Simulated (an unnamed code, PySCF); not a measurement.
Reaction 2 R1 → P1 + P2, each structure at its B3LYP-D3(BJ)/def2-TZVP stationary point, reached from a drawn start (curvature not checked).
P1, I4Zr (SMILES [I][Zr]([I])([I])[I]) (charge 0, multiplicity 1):
| atom | x (Å) | y (Å) | z (Å) |
|---|---|---|---|
| Zr | -0.0002 | -0.0002 | -0.0001 |
| I | 1.5610 | 1.5419 | 1.5605 |
| I | 1.5486 | -1.5602 | -1.5556 |
| I | -1.5429 | 1.5678 | -1.5536 |
| I | -1.5665 | -1.5493 | 1.5488 |
R1, I3Zr (SMILES [I][Zr]([I])[I]) (charge 0, multiplicity 2):
```xyz
4

Zr    -0.00003    -0.00002    -0.00173
I      2.70380    -0.00980    -0.00842
I     -1.34337     2.34654    -0.00141
I     -1.36039    -2.33672     0.01156
```
P2, I2Zr (SMILES [I][Zr][I]) (charge 0, multiplicity 1, Z-matrix in Å and degrees):
```
Zr
I 1 2.6809
I 1 2.6809 2 141.60
```

P less R. No zero-point or thermal terms; singlets are restricted closed shells; open shells are unrestricted; no spin–orbit coupling. The spin states of the d-block species are the ones drawn and need not be the lowest.

Correlated levels freeze the cores. In cc and def2 sets filled d and f shells under p-block atoms count as core. CBS: X⁻³ extrapolation of the correlation energy, Hartree–Fock from the larger set.

Programs: the unnamed code with Gaussian orbitals; PySCF for the D3/D4 terms. All values are computed, each at the level named. Elements past Kr take the def2 small-core potentials, without spin–orbit coupling.

PBE/def2-TZVPP gives 88.3 kJ/mol for the reaction energy.

Predict the shift from PBE, with its sign, for: PBE-D3(BJ)/def2-TZVPP, r2SCAN/def2-TZVPP, PBE0/def2-TZVPP, wB97M-V/def2-TZVPP, B2PLYP/def2-TZVPP, MP2/CBS(def2-TZVPP, def2-QZVPP), MP2/CBS(def2-TZVPP, def2-QZVPP) + ΔCCSD(T)/def2-TZVPP.

PBE-D3(BJ)/def2-TZVPP -4.8; r2SCAN/def2-TZVPP 42.3; PBE0/def2-TZVPP 20.2; wB97M-V/def2-TZVPP -10.8; B2PLYP/def2-TZVPP 0.7; MP2/CBS(def2-TZVPP, def2-QZVPP) -11.5; MP2/CBS(def2-TZVPP, def2-QZVPP) + ΔCCSD(T)/def2-TZVPP -25.1 kJ/mol. 3 of 7 lie above PBE; the widest gap is to r2SCAN/def2-TZVPP.
